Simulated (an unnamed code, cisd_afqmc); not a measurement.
Species: B₂H₆, charge 0, singlet. B2H6 (SMILES B.B).
B3LYP-D3(BJ)/def2-TZVP minimum from the unnamed code:
```xyz
8

B      0.8790     0.0024     0.0017
B     -0.8790    -0.0024    -0.0017
H     -0.0027     0.9741    -0.0040
H      1.4545     0.0082     1.0391
H      1.4585    -0.0002    -1.0335
H      0.0027    -0.9741     0.0040
H     -1.4585     0.0002     1.0335
H     -1.4545    -0.0082    -1.0391
```

Atomisation energy term by term, kcal/mol (programs: unnamed code, cisd_afqmc). Open shells are spin-unrestricted; no spin-orbit coupling. Correlated methods leave the cores frozen. Rows without X2C or -DK are non-relativistic. The Monte Carlo rows (phaseless AFQMC, CISD trial, step 0.005/hartree) carry one-sigma bars that omit the constraint's bias. Outlying blocks are dropped, and bars are widened where a walk drifts. Over all cases where full CI ran beside it in this data, AFQMC minus full CI had a median of +0.1 mEh and passed +0.4 mEh in a tenth of the cases. CBS(X,Y): correlation extrapolated as X^-3, Hartree-Fock from the larger set. A bracket is a step between two methods taken in the basis named. 'core' is core correlation in cc-pwCVTZ, 'X2C' scalar relativity in cc-pVTZ-DK, both at CCSD(T). For partners of very few electrons the exact lower level stands in for a higher one.

```csv
term,basis,kcal/mol
Hartree-Fock,cc-pVQZ,485.32
CCSD correlation,"CBS(cc-pVTZ,cc-pVQZ)",114.71
(T),"CBS(cc-pVTZ,cc-pVQZ)",4.70
CCSDT(Q) - CCSD(T),cc-pVTZ,0.19
core correlation,cc-pwCVTZ,2.60
scalar relativity,"X2C, cc-pVTZ-DK",-0.18
sum: De,,607.3
```

The step beyond CCSD(T) by other levels: AFQMC/CISD in cc-pVDZ 0.25 ± 0.33; CCSDT(Q) in cc-pVDZ 0.20 kcal/mol.
